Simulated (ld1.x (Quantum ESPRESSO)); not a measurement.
## Pseudopotential generation for germanium (Ge): TM semilocal, LDA (PZ), scalar-relativistic.

ld1.x (Quantum ESPRESSO) 7.5 input, shortened:

```
&input
   title='Ge', zed=32., rel=1, dft='PZ', iswitch=3,
   config='[Ar] 3d10 4s2 4p0 4f-2'
 /
 &inputp
   pseudotype=1, tm=.true., lloc=0,
   nlcc=.true., new_core_ps=.true.
 /
4
4P  2  1   0.00   0.00  1.60  1.60  0.0
3D  3  2  10.00   0.00  0.55  0.55  0.0
4F  4  3  -2.00  -0.20  1.50  1.50  0.0
4S  1  0   2.00   0.00  1.45  1.45  0.0
 &test
   configts(1)='3d10 4s2 4p0'
 /
```

What the tests gave:

| Quantity | Value |
| --- | --- |
| Cutoffs needed | over 300 Ry and over 300 Ry (the cutoffs (Ry, on a coarse ladder) from which the occupation-weighted sum of valence levels, in a spherical-Bessel basis at the reference potential, stays within 10 and 1 mRy of its value at 400 Ry) |
| Ghost test | no extra level below or beside the all-electron valence levels (p, d, f, s tested); the semilocal form is local in each channel, so this says nothing of the separable form that plane-wave codes build from it (spherical-Bessel basis up to 400 Ry, 20 bohr box) |
| Largest excitation error | -58 meV (all-electron minus pseudo) for 3d10 4s0 4p0, out of 7 test configurations |

Generation and tests took about 1.3 s on one core of a shared server CPU.
